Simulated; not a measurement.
Reactions of BFH4SSi (`FB[SiH2]S`).

Isolated molecules relaxed with PBE0-D4/def2-TZVP; ΔE leaves out vibrations. CCSD(T)/CBS is the MP2 limit (def2-TZVPP, def2-QZVPP) plus CCSD(T) − MP2 in def2-TZVPP, frozen cores. This one scheme is used for every species. DFT in def2-TZVPP. For Ge outer-core shells are correlated without core-valence functions, which leaves a few kJ/mol of doubt a bond. Scalar relativity is left out up to krypton. Each species was taken in one conformer, which may not be the lowest.

| reaction | CCSD(T)/CBS(def2) (kJ/mol) |
| --- | --- |
| `FB[SiH2]S` + `FCS` → `FBSCF` + `[SiH3]S` | -107 |
| `FB[SiH2]S` + SiH₄ → `FB[SiH2][SiH3]` + H₂S | 47 |
| `FB[SiH2]S` + `BN` → `[SiH3]S` + `NBBF` | 3 |
| `FB[SiH2]S` + `[OH][GeH3]` → `FB[O][GeH3]` + `[SiH3]S` | ? |
| `FB[SiH2]S` + silanol → `[SiH3]O[SiH2]S` + `BF` | ? |
| `FB[SiH2]S` + HCl → `FB[SiH2]Cl` + H₂S | -36 |
| `FB[SiH2]S` → `BF` + `[SiH]S` | 134 |
| `FB[SiH2]S` + H₂ → `FB[SiH3]` + H₂S | 36 |
| `FB[SiH2]S` + CH₃NH₂ → `NC[SiH2]BF` + H₂S | ? |
| `FB[SiH2]S` + `[SiH3]N[SiH3]` → `FBN([SiH3])[SiH3]` + `[SiH3]S` | -154 |

(1) Fill in the missing values. (Best estimate.)

Largest T1 diagnostic: 0.016, for `[SiH]S`.

Results:

(1) Computed: `FB[SiH2]S` + `[OH][GeH3]` → `FB[O][GeH3]` + `[SiH3]S`: -186.0 kJ/mol; `FB[SiH2]S` + silanol → `[SiH3]O[SiH2]S` + `BF`: -147.2 kJ/mol; `FB[SiH2]S` + CH₃NH₂ → `NC[SiH2]BF` + H₂S: +70.5 kJ/mol.

Wall times of runs on species here (2 to 12 atoms): PBE0-D4/def2-TZVPP single point (23 runs), 0.05 to 5.5 s each; PBE0-D4/def2-TZVP vibrational analysis (22 runs), 0.15 s to 2.8 min each. They ran on 2 to 4 threads of various AMD EPYC, Arm Neoverse and Intel Xeon processors (where recorded). Some hosts were shared with other jobs. The program was a development build.
